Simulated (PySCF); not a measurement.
Gas-phase reaction: Ga(CH3)3 + C5H6 (cyclopentadiene) = GaH(CH3)2 + 2 C3H4 (cyclic)

Method: PySCF energies plus ideal-gas RRHO corrections (1 bar). † marks an energy on the PBE0/def2-TZVP geometry and frequencies; other levels use their own. All species are closed-shell singlets. Ga: all electrons, no relativistic terms. GaH(CH3)2: computed as isolated molecules; such fragments, hydroxides, amides, oligomers or adducts are transient or little studied in the gas.

r2SCAN/def2-TZVP† gives ΔH°(298 K) = 485 kJ.

Problem. What do PBE0/def2-QZVP†, ωB97M-V/def2-TZVP†, PBE0/def2-TZVP give?

Solution. PBE0/def2-QZVP†: 479 kJ; ωB97M-V/def2-TZVP†: 477 kJ; PBE0/def2-TZVP: 479 kJ. For scale, ΔH°(298 K) is 485 kJ at this level, 477 kJ at ωB97M-V/def2-TZVP†, and runs from 445 to 515 kJ over the 18 levels computed.
